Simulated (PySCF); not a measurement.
Method: PySCF 2.14.0 with PBE-D3(BJ)/def2-TZVP // r2SCAN-D4/def2-TZVP. Gas-phase values, no solvent. One relaxed conformer stands for a flexible species; it need not be the lowest. Excitations are Tamm–Dancoff values on a coarser integration grid. The basis has no diffuse functions, so Rydberg states are missing or too high.

Reference species (SMILES): `O[SiH]1[SiH2][SiH2]1` (H–O–Si–Si torsion 43°) (neutral, multiplicity 1).

* **HOMO–LUMO gap**: 3.43 eV
* **S1–T1 gap (TDA)**: 0.63 eV
* **LUMO**: -2.26 eV
* **S1 excitation (TDA)**: 3.74 eV

Changed species: `O=[SiH][SiH2][SiH3]` (O–Si–Si–Si torsion 8°).

Problem. Predict the effect on the HOMO–LUMO gap, S1–T1 gap (TDA), LUMO and S1 excitation (TDA).

Solution. the HOMO–LUMO gap decreases by 0.34 eV, to 3.09 eV; the S1–T1 gap (TDA) decreases by 0.16 eV, to 0.47 eV; the LUMO decreases by 0.95 eV, to -3.21 eV; the S1 excitation (TDA) falls by 0.46 eV, to 3.28 eV.
